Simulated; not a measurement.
The numbers below are computed, except where a source is named.
At4+, 81 electrons, occupied as [Hg] 6p1.

Code: a radial shooting solver on a logarithmic mesh with Libxc functionals. Model: Dirac Kohn-Sham, LDA (Slater exchange, Perdew-Wang correlation), spin-unpolarised, spherical densities, point nucleus; open shells are shared between the two j in proportion to 2j + 1; speed of light set to 13703.6 atomic units (100 times the physical value, a model run).

Energy parts (eV):
part                       energy
total                  -578465.11
kinetic                 578297.00
electron-nucleus      -1372158.20
Hartree                 225559.77
exchange-correlation    -10163.69

Orbitals (lengths in bohr, moments of r in powers of bohr):
orbital      occ.  eigenvalue (eV)       <r^4>  small-component weight
1s1/2           2        -85143.52   4.521e-07                9.48e-06
2s1/2           2        -14513.54  0.00007175                2.12e-06
2p1/2           2        -14002.69  0.00004467                2.13e-06
2p3/2           4        -14002.50  0.00004467                2.13e-06
3s1/2           2        -3552.992    0.002376                7.22e-07
3p1/2           2        -3306.991    0.002080                7.18e-07
3p3/2           4        -3306.948    0.002080                7.18e-07
3d3/2           4        -2846.135    0.001355                7.10e-07
3d5/2           6        -2846.123    0.001355                7.10e-07
4s1/2           2        -852.7641     0.04958                2.48e-07
4p1/2           2        -743.0656     0.05217                2.39e-07
4p3/2           4        -743.0548     0.05217                2.39e-07
4d3/2           4        -539.4232     0.05778                2.20e-07
4d5/2           6        -539.4205     0.05778                2.20e-07
4f5/2           6        -260.9939     0.07291                1.87e-07
4f7/2           8        -260.9932     0.07291                1.87e-07
5s1/2           2        -189.5794       1.060                7.04e-08
5p1/2           2        -150.6989       1.384                6.26e-08
5p3/2           4        -150.6966       1.384                6.26e-08
5d3/2           4         -85.5309       2.929                4.52e-08
5d5/2           6         -85.5305       2.929                4.52e-08
6s1/2           2         -51.9526       27.53                1.54e-08
6p1/2    0.333333         -41.6831       43.12                1.25e-08
6p3/2    0.666667         -41.6828       43.12                1.25e-08

The highest occupied level is 6p3/2 at -41.683 eV. The density falls to 0.001 e/bohr^3 at r = 3.61 bohr.

The run behind this took 0.17 s on one thread (processor not recorded).
